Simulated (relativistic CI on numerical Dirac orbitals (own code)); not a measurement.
Radial parameters of Md³⁺

Calculated at this level of theory: Dirac-Coulomb-Breit CI, orbitals from a KLI potential per configuration, a model potential for QED, valence Slater integrals scaled by 0.85, P86 correlation energy added to each configuration (own radial code, finite nucleus).

Slater integrals F^k, G^k are unscaled and averaged over j, outside the closed core [Xe] 4f14 5d10 6s2; ζ comes from projecting the Hamiltonian with its Breit term on Σ l·s of the shell.

- 5f12 6p6: F^2(5f,5f) = 95694, F^4(5f,5f) = 62530, F^6(5f,5f) = 45938, ζ(5f) = 4789.1 cm⁻¹; <r>(5f) = 1.037, <r^2>(5f) = 1.298 (bohr units).
- 5f11 6p6 6d: F^2(5f,5f) = 98606, F^4(5f,5f) = 64657, F^6(5f,5f) = 47584, ζ(5f) = 5031.1, F^2(5f,6d) = 34748, F^4(5f,6d) = 17946, G^1(5f,6d) = 16736, G^3(5f,6d) = 13287, G^5(5f,6d) = 10223, ζ(6d) = 2788.3 cm⁻¹; <r>(5f) = 1.011, <r^2>(5f) = 1.224, <r>(6d) = 2.209, <r^2>(6d) = 5.557 (bohr units).
- 5f11 6p6 7s: F^2(5f,5f) = 99015, F^4(5f,5f) = 64962, F^6(5f,5f) = 47821, ζ(5f) = 5024.4, G^3(5f,7s) = 4950 cm⁻¹; <r>(5f) = 1.008, <r^2>(5f) = 1.214, <r>(7s) = 2.868, <r^2>(7s) = 9.13 (bohr units).

In this model ζ of a weakly bound d, f or g electron outside closed shells comes out too small, for d by up to a factor of two or three and at times with the wrong sign; that of an outer p electron is too small as well.

Correlation outside the listed configurations is missing or only estimated: errors of thousands of cm⁻¹ between configurations and terms are usual at this charge. Rates and lifetimes follow the computed energies and can be off by large factors. The fine structure of a lone outer electron comes out too small, for d and f at times inverted, and misplaced configurations move strength between like terms.

Averages of the first 10 configurations, taken without configuration mixing, which lowers the lowest level and can move excited configurations by several eV; other configurations of the list can lie among them:

```json
{"Configuration": "5f12 6p6", "Parity": "even", "States": "91", "Average energy above the lowest level (eV)": "2.7"}
{"Configuration": "5f11 6p6 6d", "Parity": "odd", "States": "3640", "Average energy above the lowest level (eV)": "14.6"}
{"Configuration": "5f11 6p6 7s", "Parity": "odd", "States": "728", "Average energy above the lowest level (eV)": "14.9"}
{"Configuration": "5f11 6p6 7p", "Parity": "even", "States": "2184", "Average energy above the lowest level (eV)": "22.3"}
{"Configuration": "5f12 6p5 6d", "Parity": "odd", "States": "5460", "Average energy above the lowest level (eV)": "35.7"}
{"Configuration": "5f14 6p4", "Parity": "even", "States": "15", "Average energy above the lowest level (eV)": "49.4"}
{"Configuration": "5f13 6p5", "Parity": "even", "States": "84", "Average energy above the lowest level (eV)": "25.5"}
{"Configuration": "5f11 6p6 8s", "Parity": "odd", "States": "728", "Average energy above the lowest level (eV)": "29.2"}
{"Configuration": "5f11 6p6 6f", "Parity": "even", "States": "5096", "Average energy above the lowest level (eV)": "31.1"}
{"Configuration": "5f10 6p6 7s2", "Parity": "even", "States": "1001", "Average energy above the lowest level (eV)": "33.1"}
```

The run behind this took 5.1 s (wall time) on one thread (processor not recorded).
